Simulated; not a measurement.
Question: Name a neutral molecule of C, Ge, S, Si and H with HOMO energy (PBE/def2-TZVPP) between -5.45 and -5.15 eV and HOMO energy (PBE0/def2-TZVPP) between -6.45 and -6.15 eV (PBE0-D4/def2-TZVP geometry).

Answer: `[SiH3][C](=S)[GeH3]` (-5.17 eV, -6.29 eV). Other molecules can fit too; these were computed, each in one conformer that needn't be the lowest.

Wall-clock times of runs on this molecule (10 atoms): PBE0-D4/def2-TZVPP single point, 4 s; PBE0-D4/def2-TZVP relaxation, 23 s. They ran on 4 threads of Arm Neoverse V1. The hosts were shared with other jobs. The program was a development build.
